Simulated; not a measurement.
All-electron atom: Mo V in [Ar] 3d10 4s1 4p6 4d2 5p1 (not the ground configuration). All-electron calculation, scalar-relativistic Kohn-Sham, LDA (Slater exchange, VWN5 correlation), spin-polarised, spherical densities, finite nucleus; open shells are filled with parallel spins first (spin-orbit coupling, left out, can overturn this in heavy ions); Fermi nuclear charge, rms radius 4.4091 fm. Program: a radial shooting solver on a logarithmic mesh with Libxc functionals.

Normalised radial functions P(r) = r R(r), r in bohr:

r         4s down    4p up    4d up
0.002097   0.0692   0.0019   0.0000
0.002422   0.0783   0.0025   0.0000
0.002797   0.0883   0.0033   0.0000
0.003205   0.0986   0.0042   0.0000
0.003701   0.1106   0.0054   0.0000
0.00424    0.1228   0.0069   0.0001
0.004897   0.1367   0.0089   0.0001
0.00561    0.1505   0.0114   0.0001
0.006479   0.1658   0.0147   0.0002
0.007483   0.1812   0.0189   0.0003
0.008573   0.1957   0.0240   0.0004
0.009901   0.2103   0.0307   0.0006
0.01134    0.2225   0.0387   0.0008
0.0131     0.2330   0.0493   0.0012
0.01513    0.2395   0.0623   0.0018
0.01733    0.2408   0.0774   0.0026
0.02002    0.2353   0.0967   0.0039
0.02293    0.2220   0.1183   0.0056
0.02649    0.1974   0.1451   0.0082
0.03059    0.1605   0.1759   0.0119
0.03505    0.1133   0.2081   0.0168
0.04047    0.0499   0.2447   0.0240
0.04637   -0.0217   0.2800   0.0333
0.05355   -0.1068   0.3154   0.0467
0.06135   -0.1913   0.3435   0.0634
0.07085   -0.2772   0.3627   0.0864
0.08183   -0.3489   0.3652   0.1158
0.09375   -0.3920   0.3461   0.1501
0.1083    -0.3987   0.2976   0.1936
0.124     -0.3584   0.2211   0.2408
0.1433    -0.2601   0.1072   0.2953
0.1654    -0.1069  -0.0359   0.3511
0.1895     0.0757  -0.1872   0.3997
0.2189     0.2841  -0.3463   0.4399
0.2508     0.4621  -0.4732   0.4593
0.2896     0.5905  -0.5562   0.4513
0.3318     0.6205  -0.5638   0.4094
0.3832     0.5322  -0.4808   0.3236
0.4426     0.3184  -0.3020   0.1939
0.5071     0.0236  -0.0587   0.0350
0.5856    -0.3390   0.2467  -0.1615
0.6709    -0.6715   0.5403  -0.3593
0.7748    -0.9501   0.8093  -0.5616
0.8948    -1.1051   0.9920  -0.7336
1.025     -1.1203   1.0605  -0.8486
1.184     -1.0113   1.0195  -0.9055
1.356     -0.8273   0.8922  -0.8928
1.567     -0.5990   0.7009  -0.8151
1.809     -0.3851   0.4952  -0.6875
2.073     -0.2257   0.3215  -0.5424
2.394     -0.1119   0.1805  -0.3866
2.743     -0.0501   0.0923  -0.2559
3.167     -0.0180   0.0390  -0.1478
3.629     -0.0057   0.0147  -0.0779
4.191     -0.0014   0.0043  -0.0340
4.84      -0.0003   0.0010  -0.0124
5.545     0.0000   0.0002  -0.0040
6.404     0.0000   0.0000  -0.0009
7.337     0.0000   0.0000  -0.0002
8.473     0.0000   0.0000  0.0000

4s down (empty): eigenvalue -117.63 eV, 3 radial nodes at r = 0.0446, 0.180, 0.512 bohr, <r> = 1.07 bohr, 90 % of the charge inside 1.55 bohr. 4p up: eigenvalue -93.560 eV, 2 radial nodes at r = 0.160, 0.522 bohr, <r> = 1.17 bohr, 90 % of the charge inside 1.71 bohr. 4d up: eigenvalue -53.817 eV, 1 radial node at r = 0.521 bohr, <r> = 1.45 bohr, 90 % of the charge inside 2.19 bohr.

Timing: the calculation behind this took 0.24 s (wall time) on one thread (processor not recorded).
